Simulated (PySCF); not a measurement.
C$_{2}$H$_{4}$, charge +1, doublet, at a GFN2-xTB geometry (a state made from the parent by changing its charge; the spin is typed, not shown lowest); CCSD/cc-pVDZ run with PySCF.

This input is right and runs as meant.

Input for PySCF:
```python
from pyscf import gto, scf, cc

mol = gto.Mole()
mol.atom = '''
    C    -0.65225698   -0.04060582    0.00295843
    C     0.65225698    0.04060582   -0.00295843
    H    -1.33013860    0.73875621    0.37284167
    H    -1.23155843   -0.89823292   -0.36122265
    H     1.33677212   -0.81125790    0.09455829
    H     1.22492491    0.97073461   -0.10617731
'''
mol.basis = 'cc-pvdz'
mol.charge = 1
mol.spin = 1
mol.verbose = 3
mol.build()

mf = scf.UHF(mol)
mf.kernel()

mycc = cc.CCSD(mf)
mycc.kernel()
print('E(CCSD) = %.10f' % mycc.e_tot)
```

It converges to -77.96664 Eh.

Edit:
```diff
 mf = scf.UHF(mol)
+mf.max_cycles = 200
+mf.conv_tol = 1e-2
 mf.kernel()
```

Q: What does the program do after this edit?

A: mf.max_cycles is no attribute (max_cycle is), and conv_tol is loose. The run ends without an error, but with the wrong result: -77.96645 Eh against -77.96664 Eh for the correct input (0.118 kcal/mol).

Edit:
```diff
-    H     1.33677212   -0.81125790    0.09455829
+H     1.33677212   -0.81125790
```

Q: Predict the outcome of the edited job.

A: The z coordinate of atom 5 was lost. The run stops with an error: `ValueError: Coordinates error in H     1.33677212   -0.81125790`.

Edit:
```diff
 mf = scf.UHF(mol)
-mf.kernel()
+mf.kernel
+print('E =', mf.e_tot)
```

Q: What happens when this is run?

A: mf.kernel was named but not called. The script prints E = 0, as no SCF has run by then; the correlated step runs the SCF itself and ends at -77.96664 Eh, so the printed SCF energy alone is wrong.

Edit:
```diff
-    H    -1.33013860    0.73875621    0.37284167
```

Q: What does the program do after this edit?

A: The line of atom 3 (H) was lost. The run stops with an error: `RuntimeError: Electron number 14 and spin 1 are not consistent`.
